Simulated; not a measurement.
The californium ion Cf33+, configuration [Kr] 4d10 4f14 5s2 5p3. Method: scalar-relativistic Kohn-Sham, LB94 model potential, spin-polarised, spherical densities, finite nucleus; open shells are filled with parallel spins first (spin-orbit coupling, left out, can overturn this in heavy ions); Fermi nuclear charge, rms radius 5.84 fm (estimated from 0.836 A^(1/3) + 0.57 fm); computed with a radial shooting solver on a logarithmic mesh with Libxc functionals.

Unscreened Slater integrals over Kohn-Sham orbitals (cm^-1). They are taken over the spin-up orbitals.

integral,value
"F0(5p,5p)",328280
"F2(5p,5p)",176280
"F0(5p,5s)",341690
"G1(5p,5s)",225390
"F0(5p,4f)",400260
"F2(5p,4f)",133490
"G2(5p,4f)",40087
"G4(5p,4f)",38012
"F0(5p,4d)",397430
"F2(5p,4d)",137820
"G1(5p,4d)",38958
"G3(5p,4d)",39972
"F0(5s,5s)",357980
"F0(5s,4f)",428560
"G3(5s,4f)",49924
"F0(5s,4d)",425240
"G2(5s,4d)",52449
"F0(4f,4f)",650460
"F2(4f,4f)",340570
"F4(4f,4f)",221190
"F6(4f,4f)",161470
"F0(4f,4d)",628320
"F2(4f,4d)",313100
"F4(4f,4d)",203150
"G1(4f,4d)",334360
"G3(4f,4d)",225700
"G5(4f,4d)",164300
"F0(4d,4d)",617540
"F2(4d,4d)",315150
"F4(4d,4d)",213390

Derived for the open shells (J is the average intra-shell exchange parameter used in DFT+U). 5p: J = F2/5 = 35260 cm^-1.

The run behind this took 0.32 s (wall time) on one thread (processor not recorded).
